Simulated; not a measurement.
Sr17+, configuration [Ar] 3d3 (the NIST ground configuration). Method: non-relativistic Kohn-Sham, B86b exchange with PBE correlation, spin-polarised, spherical densities, point nucleus; open shells are filled with parallel spins first (spin-orbit coupling, left out, can overturn this in heavy ions); relativity is left out, which matters for an element this heavy; computed with a radial shooting solver on a logarithmic mesh with Libxc functionals.

Local quantities along the radius. ELF = 1/(1 + alpha^2) is the electron localisation function; alpha = (tau - tau_W)/tau_unif compares the Pauli kinetic energy density with that of the uniform gas (summed over spins); 4 pi r^2 rho is in e/bohr; r v_xc is r times the local exchange-correlation potential of spin up (hartree bohr); -r V(r) is the screened charge that the Kohn-Sham potential of spin up presents (atomic units).

| r (bohr) | ELF | alpha | 4 pi r^2 rho | r v_xc | -r V(r) |
|---|---|---|---|---|---|
| 0.002442 | 1.000 | 0.01989 | 2.373 | -0.1146 | 37.69 |
| 0.002753 | 1.000 | 0.02053 | 2.946 | -0.1237 | 37.64 |
| 0.003104 | 1.000 | 0.02128 | 3.646 | -0.1339 | 37.59 |
| 0.0035 | 1.000 | 0.02217 | 4.498 | -0.1451 | 37.53 |
| 0.003977 | 0.999 | 0.02328 | 5.603 | -0.1583 | 37.47 |
| 0.004485 | 0.999 | 0.02452 | 6.854 | -0.1719 | 37.39 |
| 0.005056 | 0.999 | 0.02601 | 8.343 | -0.1868 | 37.31 |
| 0.005747 | 0.999 | 0.02792 | 10.23 | -0.2042 | 37.21 |
| 0.006479 | 0.999 | 0.03011 | 12.30 | -0.2220 | 37.10 |
| 0.007306 | 0.999 | 0.03279 | 14.68 | -0.2412 | 36.98 |
| 0.008303 | 0.999 | 0.03635 | 17.59 | -0.2631 | 36.84 |
| 0.009362 | 0.998 | 0.04055 | 20.64 | -0.2851 | 36.69 |
| 0.01056 | 0.998 | 0.04588 | 23.98 | -0.3082 | 36.52 |
| 0.0119 | 0.997 | 0.05274 | 27.54 | -0.3324 | 36.33 |
| 0.01353 | 0.996 | 0.06238 | 31.48 | -0.3589 | 36.11 |
| 0.01525 | 0.994 | 0.07452 | 35.18 | -0.3842 | 35.88 |
| 0.0172 | 0.992 | 0.09098 | 38.69 | -0.4094 | 35.62 |
| 0.01954 | 0.987 | 0.1156 | 42.01 | -0.4354 | 35.31 |
| 0.02204 | 0.978 | 0.1485 | 44.50 | -0.4585 | 34.99 |
| 0.02484 | 0.963 | 0.1959 | 46.18 | -0.4795 | 34.65 |
| 0.02824 | 0.932 | 0.2709 | 46.94 | -0.4990 | 34.24 |
| 0.03184 | 0.876 | 0.3756 | 46.62 | -0.5140 | 33.83 |
| 0.0359 | 0.782 | 0.5280 | 45.44 | -0.5258 | 33.38 |
| 0.04047 | 0.646 | 0.7407 | 43.66 | -0.5347 | 32.89 |
| 0.046 | 0.486 | 1.029 | 41.61 | -0.5417 | 32.33 |
| 0.05186 | 0.370 | 1.306 | 40.14 | -0.5468 | 31.76 |
| 0.05848 | 0.312 | 1.486 | 39.71 | -0.5543 | 31.15 |
| 0.06646 | 0.317 | 1.467 | 40.85 | -0.5771 | 30.47 |
| 0.07494 | 0.384 | 1.267 | 43.53 | -0.6230 | 29.82 |
| 0.08449 | 0.499 | 1.003 | 47.41 | -0.6875 | 29.14 |
| 0.09603 | 0.634 | 0.7591 | 51.91 | -0.7594 | 28.38 |
| 0.1083 | 0.733 | 0.6036 | 55.23 | -0.8182 | 27.64 |
| 0.1221 | 0.789 | 0.5173 | 56.44 | -0.8619 | 26.87 |
| 0.1376 | 0.803 | 0.4951 | 54.68 | -0.8869 | 26.09 |
| 0.1564 | 0.765 | 0.5544 | 49.47 | -0.8911 | 25.24 |
| 0.1764 | 0.651 | 0.7325 | 42.39 | -0.8759 | 24.44 |
| 0.1989 | 0.451 | 1.103 | 34.88 | -0.8485 | 23.65 |
| 0.226 | 0.262 | 1.678 | 28.54 | -0.8156 | 22.81 |
| 0.2548 | 0.207 | 1.959 | 25.58 | -0.8114 | 22.05 |
| 0.2873 | 0.277 | 1.617 | 25.69 | -0.8889 | 21.37 |
| 0.3266 | 0.483 | 1.034 | 27.85 | -1.003 | 20.71 |
| 0.3682 | 0.683 | 0.6819 | 29.70 | -1.086 | 20.11 |
| 0.4151 | 0.791 | 0.5136 | 29.48 | -1.132 | 19.55 |
| 0.4681 | 0.830 | 0.4526 | 26.41 | -1.126 | 19.04 |
| 0.532 | 0.824 | 0.4621 | 20.56 | -1.061 | 18.58 |
| 0.5998 | 0.777 | 0.5364 | 14.18 | -0.9494 | 18.23 |
| 0.6763 | 0.671 | 0.7008 | 8.477 | -0.8073 | 17.94 |
| 0.7686 | 0.469 | 1.063 | 4.127 | -0.6708 | 17.72 |
| 0.8667 | 0.238 | 1.788 | 1.764 | -0.5850 | 17.60 |
| 0.9771 | 0.078 | 3.444 | 0.6246 | -0.5080 | 17.51 |
| 1.111 | 0.015 | 8.161 | 0.1639 | -0.4024 | 17.40 |
| 1.252 | 0.002 | 21.67 | 0.03676 | -0.2941 | 17.29 |
| 1.412 | 0.000 | 68.72 | 0.006361 | -0.1987 | 17.20 |
| 1.592 | 0.000 | 264.2 | 0.0008263 | -0.1256 | 17.13 |

On this mesh the ELF has minima near r = 0.058, 0.25 bohr, which separate the shells, and maxima near 0.14 (0.80), 0.47 (0.83).

Run time: the calculation behind this took 0.15 s on one thread (processor not recorded).
